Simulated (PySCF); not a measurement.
Predicted microwave data (PBE0/pcSseg-1 in PySCF (dipole) on a GFN2-xTB geometry, gas phase) for one isomer of C5H16N2Si2:

| Property | Result |
| --- | --- |
| Rotational constants | A = 2485, B = 594.0, C = 519.3 MHz |
| Dipole components | \|μa\| = 0.46 D, \|μb\| = 0.31 D, \|μc\| = 0.71 D |
| Inertial defect | -81.01 u·Å² |
| κ | -0.92 |

Question: Which structure is it? (One computed conformer of each.)
A. `[CH3:1][CH2:2][C:3]([CH3:4])([CH3:5])[N:6]1[SiH2:7][NH:8][SiH2:9]1` with C1–C2–C3–C4 -178°, C2–C3–N6–Si7 49°
B. `[CH3:1][CH2:2][CH2:3][Si@H:4]1[NH:5][Si@H:6]([CH2:7][CH3:8])[NH:9]1` with C1–C2–C3–Si4 180°, C2–C3–Si4–N5 67°, N5–Si6–C7–C8 -179°
C. `[CH3:1][CH2:2][C:3]([CH3:4])([CH3:5])[SiH:6]1[NH:7][SiH2:8][NH:9]1` with C1–C2–C3–C4 67°, C2–C3–Si6–N7 86°
D. `[CH3:1][CH2:2][CH2:3][N:4]1[SiH2:5][CH2:6][NH:7][Si@H:8]1[CH3:9]` with C1–C2–C3–N4 -179°, C2–C3–N4–Si5 88°, C3–N4–Si5–C6 180°, N4–Si5–C6–N7 -8°, Si5–C6–N7–Si8 23°, C6–N7–Si8–C9 -145°
E. `[CH3:1][N:2]([CH3:3])[Si@@H:4]1[CH2:5][CH2:6][CH2:7][Si@H:8]1[NH2:9]` with C1–N2–Si4–C5 163°, C7–Si8–N9–H -53° and 169°, N2–Si4–C5–C6 -147°, Si4–C5–C6–C7 55°, C5–C6–C7–Si8 -50°, C6–C7–Si8–N9 -90°
F. `[NH2:1][Si@@H:2]([CH2:3][SiH3:4])[N:5]1[CH2:6][CH2:7][CH2:8][CH2:9]1` with H–N1–Si2–C3 -75° and 58°, N1–Si2–C3–Si4 -50°, N1–Si2–N5–C6 51°, Si2–N5–C6–C7 99°, N5–C6–C7–C8 26°, C6–C7–C8–C9 -2°, C7–C8–C9–N5 -23°

Answer: F. It is N[Si@@H](C[SiH3])N1CCCC1, a near-prolate asymmetric top, point group C1. The candidates at the same level (rigid rotor, commonest isotopes):

| SMILES | A (MHz) | B (MHz) | C (MHz) | μa (D) | μb (D) | μc (D) | Δ (u·Å²) | point group | rotor |
| --- | --- | --- | --- | --- | --- | --- | --- | --- | --- |
| CCC(C)(C)N1[SiH2]N[SiH2]1 | 1640 | 930.5 | 830.8 | 0.01 | 0.12 | 0.08 | -242.96 | C1 | asymmetric top |
| CN(C)[Si@@H]1CCC[Si@H]1N | 1723 | 835.3 | 638.9 | 0.08 | 0.83 | 0.07 | -107.18 | C1 | asymmetric top |
| CCCN1[SiH2]CN[Si@H]1C | 1599 | 828.0 | 600.6 | 0.36 | 0.27 | 0.25 | -84.91 | C1 | asymmetric top |
| CCC[Si@H]1N[Si@H](CC)N1 | 4264 | 438.2 | 427.4 | 0.03 | 0.03 | 0.01 | -89.40 | C1 | near-prolate asymmetric top |
| CCC(C)(C)[SiH]1N[SiH2]N1 | 1972 | 804.8 | 697.1 | 0.27 | 0.03 | 0.15 | -159.37 | C1 | asymmetric top |
| N[Si@@H](C[SiH3])N1CCCC1 | 2485 | 594.0 | 519.3 | 0.46 | 0.31 | 0.71 | -81.01 | C1 | near-prolate asymmetric top |

`CN(C)[Si@@H]1CCC[Si@H]1N` has B 41 % too high; `CCC[Si@H]1N[Si@H](CC)N1` has A 72 % too high; `CCCN1[SiH2]CN[Si@H]1C` has B 39 % too high; `CCC(C)(C)[SiH]1N[SiH2]N1` has B 35 % too high; `CCC(C)(C)N1[SiH2]N[SiH2]1` has C 60 % too high. No structure here is proved a minimum.

Timing: 6 timed runs behind this (PBE0/pcSseg-1 NMR shielding; inputs of 25 atoms) took 43 to 88 s of wall time each (median 57 s), on one thread of various Arm Neoverse processors (where recorded). Some hosts were shared, so the times are rough.
